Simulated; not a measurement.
Values are calculated unless marked as measured or tabulated.
Species: Mo2+. Configuration: [Kr] 4d3 4f1 (not the ground configuration).

Code: a radial shooting solver on a logarithmic mesh with Libxc functionals. Model: non-relativistic Kohn-Sham, PBE, spin-polarised, spherical densities, point nucleus; open shells are filled with parallel spins first (spin-orbit coupling, left out, can overturn this in heavy ions); relativity is left out, which matters for an element this heavy.

Energy parts (eV):
total: -108179.812
kinetic: 108130.462
electron-nucleus: -256573.258
Hartree: 43540.656
exchange-correlation: -3277.671

Orbitals (lengths in bohr, moments of r in powers of bohr; r(90%) holds 90 % of the orbital's charge):
orbital	occ.	eigenvalue (eV)	r(90%)	<r>	<r^2>	<1/r>
1s down	1	-19352.01	0.0646	0.03630	0.001764	41.48
1s up	1	-19352.00	0.0646	0.03630	0.001764	41.48
2s up	1	-2710.470	0.244	0.1587	0.02961	9.350
2s down	1	-2710.056	0.244	0.1587	0.02961	9.350
2p up	3	-2498.580	0.221	0.1360	0.02255	9.343
2p down	3	-2498.282	0.221	0.1360	0.02255	9.344
3s up	1	-481.8057	0.650	0.4407	0.2223	3.242
3s down	1	-481.6091	0.650	0.4407	0.2222	3.241
3p up	3	-400.4116	0.657	0.4357	0.2207	3.149
3p down	3	-400.1807	0.657	0.4356	0.2206	3.149
3d up	5	-251.3783	0.662	0.4144	0.2063	2.970
3d down	5	-251.0093	0.661	0.4142	0.2061	2.970
4s up	1	-87.6057	1.63	1.126	1.433	1.201
4s down	1	-85.3411	1.63	1.120	1.419	1.210
4p up	3	-64.2493	1.80	1.225	1.711	1.092
4p down	3	-61.8191	1.80	1.219	1.696	1.100
4d up	3	-28.3772	2.47	1.600	3.009	0.8206
4d down	0	-25.7690	2.49	1.606	3.037	0.8212
5s up	0	-21.2750	4.07	2.820	8.935	0.4611
5s down	0	-19.1640	3.96	2.780	8.621	0.4641
5p up	0	-15.9985	4.82	3.310	12.35	0.3905
4f up	1	-6.5777	7.67	5.075	29.63	0.2361

The highest occupied level is 4f up at -6.578 eV. The configuration is held as typed, so some empty levels lie below it. Summed over all electrons, <r^2> = 55.76 bohr^2, which gives a Langevin (diamagnetic) susceptibility term of -44.2 x 10^-6 cm^3/mol. The electron density at the nucleus is 5.168e+04 e/bohr^3. Spin moment in Bohr magnetons: 4. The density falls to 0.001 e/bohr^3 at r = 4.21 bohr. The spin density at the nucleus is -1.513 e/bohr^3 (1s -0.009, 2s -0.384, 3s 0.163, 4s -1.283). Virial ratio -V/T = 2.00046.

The run behind this took 0.2 s (wall time) on one thread (processor not recorded).
